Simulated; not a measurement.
Values are calculated unless marked as measured or tabulated.
Cf4+, configuration [Rn] 5f(5/2: 5, 7/2: 3) (the NIST ground configuration). Level of theory: Dirac Kohn-Sham, PBE, spin-unpolarised, spherical densities, finite nucleus; Fermi nuclear charge, rms radius 5.84 fm (estimated from 0.836 A^(1/3) + 0.57 fm) (a radial shooting solver on a logarithmic mesh with Libxc functionals).

Unscreened Slater integrals over Kohn-Sham orbitals (hartree). Large and small components are both included.

| integral | value |
|---|---|
| F0(5f7/2,5f7/2) | 0.82730 |
| F2(5f7/2,5f7/2) | 0.41367 |
| F4(5f7/2,5f7/2) | 0.27091 |
| F6(5f7/2,5f7/2) | 0.19919 |
| F0(5f7/2,5f5/2) | 0.83700 |
| F2(5f7/2,5f5/2) | 0.41857 |
| F4(5f7/2,5f5/2) | 0.27422 |
| G2(5f7/2,5f5/2) | 0.41793 |
| G4(5f7/2,5f5/2) | 0.27388 |
| G6(5f7/2,5f5/2) | 0.20143 |
| F0(5f7/2,6p3/2) | 0.63660 |
| F2(5f7/2,6p3/2) | 0.27518 |
| G2(5f7/2,6p3/2) | 0.16739 |
| G4(5f7/2,6p3/2) | 0.12629 |
| F0(5f7/2,6p1/2) | 0.70590 |
| G4(5f7/2,6p1/2) | 0.17425 |
| F0(5f5/2,5f5/2) | 0.84706 |
| F2(5f5/2,5f5/2) | 0.42395 |
| F4(5f5/2,5f5/2) | 0.27793 |
| F0(5f5/2,6p3/2) | 0.64037 |
| F2(5f5/2,6p3/2) | 0.27235 |
| G2(5f5/2,6p3/2) | 0.16019 |
| G4(5f5/2,6p3/2) | 0.12170 |
| F0(5f5/2,6p1/2) | 0.71120 |
| G2(5f5/2,6p1/2) | 0.23144 |
| F0(6p3/2,6p3/2) | 0.55729 |
| F2(6p3/2,6p3/2) | 0.30687 |
| F0(6p3/2,6p1/2) | 0.59382 |
| G2(6p3/2,6p1/2) | 0.30208 |
| F0(6p1/2,6p1/2) | 0.64298 |

The calculation behind this took 0.25 s of wall time on one thread (processor not recorded).
